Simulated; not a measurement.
trans-[CoCl2(en)2]+ (C₄H₁₆Cl₂CoN₄⁺), relaxed as a quintet with UKS r2SCAN-D4/def2-SVP, starting from the r2SCAN-D4/def2-SVP geometry of the charge +1 singlet. Force threshold 0.03 eV/Å.

The name describes the singlet; other states may take another shape. At r2SCAN-D4/def2-SVP a singlet of charge 1 lies 1.18 eV below the quintet, each at its own geometry.

Start:

```xyz
27

Co    0.000    0.000    0.000
Cl    0.355   -0.991   -1.980
Cl   -0.355    0.991    1.980
N    -1.863   -0.615   -0.024
C    -2.735    0.538   -0.358
C    -2.020    1.333   -1.429
N    -0.652    1.604   -0.922
H    -1.931   -1.339   -0.750
H    -2.151   -1.019    0.871
H    -3.733    0.211   -0.691
H    -2.849    1.136    0.559
H    -1.913    0.737   -2.349
H    -2.556    2.264   -1.673
H    -0.671    2.363   -0.229
H    -0.044    1.882   -1.697
N     1.862    0.616    0.027
C     2.623   -0.226    0.984
C     2.132   -1.645    0.804
N     0.653   -1.606    0.919
H     2.231    0.501   -0.924
H     1.943    1.602    0.294
H     3.710   -0.146    0.821
H     2.391    0.141    1.995
H     2.370   -2.015   -0.205
H     2.579   -2.329    1.544
H     0.371   -1.525    1.903
H     0.253   -2.465    0.532
```

```csv
step,energy (eV),largest force component (eV/Å),SCF passes
1,-73012.3311,2.119,76
2,-73013.0386,0.949,31
3 (rejected),-73013.0120,0.921,38
4,-73013.2122,0.139,33
5,-73013.2206,0.038,32
6,-73013.2209,0.012,27
```

Force components are those of the run's own axes.

End:

```xyz
27

Co   -0.0007   -0.0013    0.0005
Cl    0.3571   -0.9984   -1.9912
Cl   -0.3585    0.9957    1.9923
N    -2.0799   -0.5926   -0.0517
C    -2.8742    0.6029   -0.3995
C    -2.1570    1.3782   -1.4926
N    -0.7980    1.7246   -1.0299
H    -2.1868   -1.3179   -0.7669
H    -2.4002   -0.9864    0.8360
H    -3.8949    0.3417   -0.7259
H    -2.9595    1.2190    0.5098
H    -2.0501    0.7535   -2.3938
H    -2.7407    2.2719   -1.7701
H    -0.8298    2.5050   -0.3674
H    -0.2163    2.0142   -1.8193
N     2.0711    0.6117    0.0891
C     2.7574   -0.2764    1.0489
C     2.2748   -1.7029    0.8425
N     0.8062   -1.7447    0.9929
H     2.4737    0.5116   -0.8474
H     2.1800    1.5893    0.3682
H     3.8546   -0.2279    0.9470
H     2.4985    0.0694    2.0624
H     2.5121   -2.0401   -0.1792
H     2.7831   -2.3819    1.5475
H     0.5430   -1.6987    1.9816
H     0.4350   -2.6199    0.6163
```

By distances, no bond broke or formed. The bond that changes most is Co1–N7, from 1.96 to 2.16 Å (atoms count from 1).

No frequencies were taken in this run, so the end may be a saddle point.

It took 25 s on 2 threads of AMD EPYC 7R13 on a shared host and a share (18 GiB) of an NVIDIA H100 80GB HBM3, peak host memory 1 GiB.
